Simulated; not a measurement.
Cost and result for the atomization energy of C$_{4}$H$_{9}$AuN$_{2}$, SMILES `CC#[N+][Au-][N](C)C` (16 atoms, 15 bonds).

```xyz
16

C    -2.846    3.459   -0.905
C    -2.012    2.307   -0.659
N    -1.345    1.396   -0.461
Au   -0.149   -0.131   -0.091
N     0.980   -1.701    0.239
C     1.155   -2.150    1.594
C     2.192   -1.850   -0.520
H    -2.421    4.055   -1.714
H    -3.852    3.143   -1.188
H    -2.905    4.074   -0.005
H     0.215   -2.096    2.148
H     1.912   -1.579    2.164
H     1.483   -3.202    1.603
H     3.040   -1.253   -0.136
H     2.035   -1.569   -1.564
H     2.518   -2.902   -0.506
```

Total charge 0; spin multiplicity 1. Correlated methods include outer-core shells of Au, which these sets cover unevenly. Au: def2 effective core potential. Geometry: relaxed with PBE0-D4/def2-TZVP. It is one conformer, not always the lowest. Program: an electronic-structure code. All runs use 2 threads of an AMD EPYC 7R13 on a shared host and a share of an NVIDIA H100 80 GB. Times are those of one run each, without the atoms' runs, and a repeat can differ threefold. Electronic energies, without spin–orbit coupling; frozen cores. CCSD(T)/CBS adds CCSD(T) − MP2 in def2-TZVPP to the MP2 limit, and its time is that of the two runs behind it. T1 = 0.015. With those shells the extrapolation isn't a true limit. B3LYP takes the VWN-RPA correlation (the form of Gaussian; ORCA's B3LYP/G). HSE06 is the plane-wave form, built on full-range PBE exchange.

CCSD(T)/CBS is a level of theory with its own doubt, some kJ/mol a heavy atom from the limit and from the frozen cores, so smaller differences don't rank the functionals.

```json
{"level": "BLYP-D4/def2-TZVPP", "functions": "368", "wall time": "3.4 s", "atomization (kJ/mol)": "6141.3", "difference from CCSD(T)/CBS": "33.7", "per bond": "2.3"}
{"level": "HSE06-D4/def2-TZVPP", "functions": "368", "wall time": "3.4 s", "atomization (kJ/mol)": "6131.6", "difference from CCSD(T)/CBS": "24.0", "per bond": "1.6"}
{"level": "PBE0-D4/def2-TZVPP", "functions": "368", "wall time": "3.5 s", "atomization (kJ/mol)": "6126.1", "difference from CCSD(T)/CBS": "18.5", "per bond": "1.2"}
{"level": "BHLYP-D4/def2-TZVPP", "functions": "368", "wall time": "3.6 s", "atomization (kJ/mol)": "5875.1", "difference from CCSD(T)/CBS": "-232.5", "per bond": "-15.5"}
{"level": "CCSD(T)/def2-SVP", "functions": "161", "wall time": "4 s", "atomization (kJ/mol)": "5787.9", "difference from CCSD(T)/CBS": "-319.7", "per bond": "-21.3"}
{"level": "B3LYP-D4/def2-TZVPP (with forces)", "functions": "368", "wall time": "4.6 s", "atomization (kJ/mol)": "6108.0", "difference from CCSD(T)/CBS": "0.4", "per bond": "0.0"}
{"level": "r2SCANh-D4/def2-TZVPP", "functions": "368", "wall time": "4.7 s", "atomization (kJ/mol)": "6058.8", "difference from CCSD(T)/CBS": "-48.8", "per bond": "-3.2"}
{"level": "B97M-V/def2-TZVPP", "functions": "368", "wall time": "6 s", "atomization (kJ/mol)": "6083.3", "difference from CCSD(T)/CBS": "-24.3", "per bond": "-1.6"}
{"level": "ωB97X-V/def2-TZVPP", "functions": "368", "wall time": "6 s", "atomization (kJ/mol)": "6094.3", "difference from CCSD(T)/CBS": "-13.3", "per bond": "-0.9"}
{"level": "MP2/def2-QZVPP", "functions": "700", "wall time": "7.5 s", "atomization (kJ/mol)": "6169.5", "difference from CCSD(T)/CBS": "61.9", "per bond": "4.1"}
{"level": "ωB97M-V/def2-TZVPP (with forces)", "functions": "368", "wall time": "8.5 s", "atomization (kJ/mol)": "6094.9", "difference from CCSD(T)/CBS": "-12.7", "per bond": "-0.8"}
{"level": "CCSD(T)/def2-TZVPP", "functions": "368", "wall time": "27 s", "atomization (kJ/mol)": "5939.1", "difference from CCSD(T)/CBS": "-168.5", "per bond": "-11.2"}
{"level": "CCSD(T)/CBS(def2)", "functions": "–", "wall time": "35 s", "atomization (kJ/mol)": "6107.6", "difference from CCSD(T)/CBS": "0.0", "per bond": "0.0"}
```

From PBE to PBE0 (25 % exact exchange), in def2-TZVPP and without D4, the atomization energy moves by −159.0 kJ/mol: exact exchange takes away binding that semilocal exchange gives to molecules. The D4 term adds +53.9 kJ/mol with B3LYP and +28.4 kJ/mol with PBE0; it sums over pairs of atoms, weighted by their polarisabilities, and B3LYP, whose exchange is more repulsive, gets the larger term. At CCSD(T), def2-SVP lies −319.7 kJ/mol from the extrapolated value and def2-TZVPP −168.5 kJ/mol: correlation converges slowly with the basis, and small sets miss more of it in the bonded molecule than in its fragments.
